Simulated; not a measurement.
Basis sets compared for AlMe2(OEt) (C4H11AlO). The state is a singlet with charge 0. Geometry r2SCAN-D4/def2-SVP. The program on 4 threads of Arm Neoverse V2 on a shared host; times are rough, and most runs start from earlier orbitals.

```tsv
atom	x (Å)	y (Å)	z (Å)
Al1	0.022	-0.797	0.773
C2	-0.140	-0.203	2.627
H3	-1.191	-0.252	2.962
H4	0.170	0.849	2.751
H5	0.450	-0.813	3.331
C6	0.761	-2.525	0.241
H7	1.184	-3.096	1.083
H8	1.555	-2.410	-0.517
H9	-0.014	-3.159	-0.227
O10	-0.542	0.229	-0.442
C11	-0.927	1.109	-1.441
C12	0.214	2.026	-1.851
H13	-1.282	0.544	-2.327
H14	-1.785	1.721	-1.096
H15	-0.103	2.720	-2.646
H16	0.561	2.621	-0.991
H17	1.067	1.437	-2.227
```

Binding counts from free atoms (Al doublet, C triplet, H doublet, O triplet) in the same basis, without a counterpoise term.

```csv
level,functions,energy (Eh),HOMO (eV),LUMO (eV),binding per atom (eV),wall time
HF/STO-3G,45,-468.9554,-7.12,9.57,3.79,0.15 s
PBE-D4/def2-SVP,143,-476.0652,-5.62,-0.60,4.03,1.4 s
PBE0-D4/def2-SVP,143,-476.1261,-7.05,0.20,3.99,1.8 s
```

Task: Estimate the rows for HF/def2-TZVP, PBE-D4/def2-TZVP, PBE0-D4/def2-TZVP (with forces).

Result: 
```
                          level  functions  energy (Eh)  HOMO (eV)  LUMO (eV)  binding per atom (eV)  wall time
                   HF/def2-TZVP        258    -474.8165     -10.39       2.61                   2.98      2.3 s
               PBE-D4/def2-TZVP        258    -476.4188      -5.76      -0.73                   4.00      2.5 s
PBE0-D4/def2-TZVP (with forces)        258    -476.4720      -7.14       0.06                   3.96        6 s
```
